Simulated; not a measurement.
Results of a calculation; reference values are marked as such.
Coulomb parameter of the 5f shell of the protactinium ion Pa+ in the model configuration [Rn] 5f1 7s2 7p1, as a second difference U = [E(n + 0.5) + E(n - 0.5) - 2 E(n)] / (0.5)^2 with all orbitals relaxed. "Bare": the charge of the atom changes with n. "Screened": the 7p shell takes up the change at fixed total charge, which measures U(5f,5f) + U(7p,7p) - 2 U(5f,7p). Level of theory: scalar-relativistic Kohn-Sham, r2SCAN, spin-unpolarised, spherical densities, finite nucleus; meta-GGA in the generalised Kohn-Sham scheme; Fermi nuclear charge, rms radius 5.6995 fm (a radial shooting solver on a logarithmic mesh with Libxc functionals).

case,configuration,E - E(n) (eV)
start,[Rn] 5f1 7s2 7p1,0.000
bare +0.5,[Rn] 5f1.5 7s2 7p1,-6.160
bare -0.5,[Rn] 5f0.5 7s2 7p1,9.103
screened +0.5,[Rn] 5f1.5 7s2 7p0.5,-3.519
screened -0.5,[Rn] 5f0.5 7s2 7p1.5,4.735

U(bare) = 11.772 eV, U(screened by 7p) = 4.861 eV, against the Slater integral F0(5f,5f) = 17.338 eV with frozen orbitals.

Time and hardware: 5 timed runs behind this took 0.17 to 0.18 s of wall time each (median 0.17 s), on one thread (processor not recorded).
